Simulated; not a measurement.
Program: an electronic-structure code. Geometries: PBE0-D4/def2-TZVP. ΔE: electronic, gas phase. CCSD(T)/CBS adds triple-zeta CCSD(T) − MP2 to the extrapolated MP2 energy (def2 sets, frozen cores). DFT in def2-TZVPP. For Li outer-core shells are correlated without core-valence functions, which leaves a few kJ/mol of doubt a bond. Each species was taken in one conformer, which may not be the lowest.

Consider the substitution at a C–O bond: `[Li-]1[O]C=CC=[O+]1` + `[CH3][Al]([OH])[OH]` → `[CH3][Al-]1([OH])[O]C=CC=[O+]1` + `[Li][OH]`.

```csv
level,ΔE (kcal/mol)
PBE-D4,11.3
r2SCANh-D4,9.9
r2SCAN0-D4,9.8
PBE-QIDH,10.8
PBE,13.0
CAM-B3LYP,11.5
CCSD(T)/def2-SVP,11.9
MP2/def2-QZVPP,9.5
```

What does CCSD(T)/CBS give? (Best estimate.)

The program gave: +9.1 kcal/mol. The listed levels differ from it by 2.2, 0.8, 0.7, 1.7, 3.9, 2.4, 2.8, 0.4 kcal/mol.

Largest T1 diagnostic among the species: 0.018.

From BLYP to BHLYP (50 % exact exchange), in def2-TZVPP and without D4, ΔE moves by −2.1 kcal/mol. The D4 term adds −2.7 kcal/mol with B3LYP and −1.6 kcal/mol with PBE0; it sums over pairs of atoms, weighted by their polarisabilities, and B3LYP, whose exchange is more repulsive, gets the larger term. Leaving LDA and LC-ωPBE aside and taking each functional with its dispersion term where it has one, the values, not all of them listed here, spread over 2.2 kcal/mol, from BHLYP-D4 to B2PLYP. LDA lies −3.8 kcal/mol from PBE without D4.

B3LYP here is the variant with VWN-RPA as its local correlation; programs differ in this.

CCSD(T)/CBS has its own doubt, a few kJ/mol and more with outer-core shells, so smaller differences from it don't rank the levels.

Wall-clock times of runs on species here (3 to 15 atoms): PBE0-D4/def2-TZVPP single point (4 runs), 0.51 to 13 s each on 2 to 4 threads, plus one NVIDIA H100 GPU for one of the runs; PBE0-D4/def2-TZVP vibrational analysis (4 runs), 5.5 s to 3.9 min each on 2 to 4 threads, plus one NVIDIA H100 GPU for one of the runs. They ran on AMD EPYC 7R13 or Arm Neoverse V1 (where recorded). Some hosts and some GPUs were shared with other jobs. The program was a development build.
